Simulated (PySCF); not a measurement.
C6H8NP.
SMILES: `Cc1cnpc(C)c1`

The closed-shell ground state was solved at several levels (PySCF, density fitting, gas phase, non-relativistic). Geometry: PBE0-D3(BJ)/def2-SVP; no solvent, vibrations or thermal averaging.

| level | basis functions | total energy (Eh) | HOMO (eV) | LUMO (eV) | gap (eV) | dipole (D) |
| --- | --- | --- | --- | --- | --- | --- |
| PBE0/STO-3G | 52 | -621.7216 | -3.87 | 1.54 | 5.41 | 2.35 |
| PBE0/6-31G* | 132 | -629.0571 | -6.80 | -1.42 | 5.38 | 3.72 |
| PBE0/6-311+G(2d,p) | 272 | -629.1670 | -6.94 | -1.70 | 5.24 | 3.63 |
| PBE0/6-31G | 92 | -628.9420 | -6.64 | -1.50 | 5.14 | 4.38 |
| BLYP/pcSseg-1 | 183 | -629.3872 | -5.44 | -2.26 | 3.18 | 3.45 |

(1) Estimate the row for B3LYP/pcSseg-1, a basis of 183 functions; the other rows only guide the guess.

(2) Over all these levels, which gives the widest orbital gap and which the narrowest?

(3) How much does the basis alone move the frontier levels among the 4 PBE0 rows?

(4) How far do the dipole and the HOMO energy spread over the levels?

Answers

(1) Total energy -629.5301 Eh, HOMO -6.76 eV, LUMO -1.80 eV, gap 4.96 eV, dipole 3.56 D.

(2) PBE0/STO-3G (global hybrid, 25 % exact exchange) has the widest, 5.41 eV, and BLYP/pcSseg-1 (GGA) the narrowest, 3.18 eV. Functional and basis both differ between the two, so the spread mixes both effects.

(3) The HOMO by 3.07 eV and the LUMO by 3.24 eV. By rising basis size (HOMO, LUMO in eV): STO-3G -3.87, 1.54; 6-31G -6.64, -1.50; 6-31G* -6.80, -1.42; 6-311+G(2d,p) -6.94, -1.70.

(4) The dipole runs from 2.35 to 4.38 D (mean 3.52 D) and the HOMO from -6.94 to -3.87 eV.

Wall times with 16 atoms in the input: PBE0/STO-3G NMR shielding, 5.3 s; PBE0/6-31G NMR shielding, 11 s; PBE0/6-31G* NMR shielding, 15 s; B3LYP/pcSseg-1 NMR shielding, 20 s; BLYP/pcSseg-1 NMR shielding, 35 s; PBE0/6-311+G(2d,p) NMR shielding, 43 s. They ran on one thread of Intel Xeon Platinum 8375C. The times give a sense of scale, and aren't a controlled comparison. The hosts were shared, so the times are rough.
